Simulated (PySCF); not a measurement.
C8H11N.
SMILES with atom numbers: `[CH3:1][N:2]([CH3:3])[c:4]1[cH:5][cH:6][cH:7][cH:8][cH:9]1`

Structure used (GFN2-xTB), in Å, numbered top down from 1:
```xyz
20
C8H11N angstrom
C     -2.0614    0.9494   -0.7165
N     -1.3274   -0.0176    0.0644
C     -1.9782   -1.2825    0.3108
C      0.0520    0.0460    0.0931
C      0.7411    1.1743   -0.3721
C      2.1174    1.2524   -0.2946
C      2.8605    0.2143    0.2389
C      2.1955   -0.9091    0.6974
C      0.8194   -0.9984    0.6267
H     -3.1273    0.7555   -0.6183
H     -1.7995    0.9138   -1.7816
H     -1.8730    1.9574   -0.3440
H     -3.0559   -1.1514    0.2387
H     -1.7529   -1.6320    1.3199
H     -1.6744   -2.0565   -0.4057
H      0.2061    2.0064   -0.7999
H      2.6144    2.1391   -0.6624
H      3.9365    0.2786    0.2928
H      2.7549   -1.7344    1.1147
H      0.3473   -1.8946    0.9945
```

Probes without a nucleus sit at each ring's centroid and 1 Å off its mean plane on both sides; NICS is minus the shielding there, NICSzz its component along the normal. Level: GIAO PBE0/pcSseg-1 (PySCF, non-relativistic, gas phase) on the GFN2-xTB geometry, one conformer.

Ring bond lengths (Å), with Mayer bond orders in brackets: C4–C5 1.402 (1.34), C5–C6 1.381 (1.49), C6–C7 1.384 (1.42), C7–C8 1.384 (1.42), C8–C9 1.381 (1.49), C9–C4 1.402 (1.34).

Q: Give the NICS values of each ring in ppm.

A: 
```tsv
ring	type	NICS(0)	NICS(1), two faces	NICS(1)zz, two faces	rms pucker (Å)	centre to ring atoms, mean (Å)
C4–C5–C6–C7–C8–C9	6-membered carbocycle; formal bonds all aromatic	-8.7	-10.9 / -10.6	-26.7 / -26.2	0.00	1.39
```

Q: What do they say, and how far can they be read as aromaticity?

A: 
- C4–C5–C6–C7–C8–C9: mean NICS(1)zz -26.5 ppm, shielded, aromatic by this magnetic criterion (flat ring, no four-coordinate atom).

Q: What does the geometric index give? HOMA = 1 − mean of α(R − Ropt)² over the ring bonds, with Krygowski's 1993 parameters (CC: Ropt 1.388 Å, α 257.7 Å⁻²).

A: 
- C4–C5–C6–C7–C8–C9: HOMA 0.98 = 1 − EN − GEO, with mean bond length 1.389 Å, EN = α(Ropt − mean)² = 0.000 and GEO = α × variance = 0.022. The geometric and the magnetic index point the same way.

Q: At the first NICS(1) probe listed for ring C4–C5–C6–C7–C8–C9, 1 Å off the ring, what do the in-plane components average?

A: The isotropic value is a third of the trace: (3 × -10.9 − (-26.7))/2 = -3.0 ppm.

Q: List the ring angles and the Hirshfeld charges of the ring atoms.

A: 
- C4–C5–C6–C7–C8–C9: C4 117.2° (+0.048 e), C5 121.1° (-0.080 e), C6 121.0° (-0.054 e), C7 118.6° (-0.075 e), C8 121.0° (-0.053 e), C9 121.1° (-0.080 e); sum 720.0° against 720° for a flat convex ring.

Hardware: one thread, Arm Neoverse N1 (shared host). Cost: 55 s wall. This is the whole shielding run at PBE0/pcSseg-1, SCF included.
